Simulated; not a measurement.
The numbers below are computed, except where a source is named.
Ti3+, 19 electrons, occupied as [Ar] 3d0.75 4s0.25 (fractional occupations, a model configuration).

Level of theory: non-relativistic Kohn-Sham, TPSS, spin-polarised, spherical densities, point nucleus; open shells are filled with parallel spins first; meta-GGA in the generalised Kohn-Sham scheme (a radial shooting solver on a logarithmic mesh with Libxc functionals).

Energy parts (Ry):
part                       energy
total                 -1695.02677
kinetic                1693.60401
electron-nucleus      -3965.42463
Hartree                 658.84170
exchange-correlation    -82.04786

Orbitals (lengths in bohr, moments of r in powers of bohr):
orbital,occ.,eigenvalue (Ry),<r>
1s up,1,-358.9691,0.07012
1s down,1,-358.9683,0.07012
2s up,1,-41.88233,0.3271
2s down,1,-41.85976,0.3270
2p up,3,-35.33325,0.2909
2p down,3,-35.31508,0.2908
3s up,1,-7.14650,0.9950
3s down,1,-7.07712,0.9952
3p up,3,-5.38895,1.052
3p down,3,-5.31759,1.053
3d up,0.75,-2.69302,1.233
3d down,0,-2.62155,1.238
4s up,0.25,-1.96974,2.641
4s down,0,-1.91452,2.610

The highest occupied level is 4s up at -26.800 eV. The configuration is held as typed, so some empty levels lie below it. The density falls to 0.001 e/bohr^3 at r = 3.09 bohr.

Cost: the calculation behind this took 0.13 s (wall time) on one thread (processor not recorded).
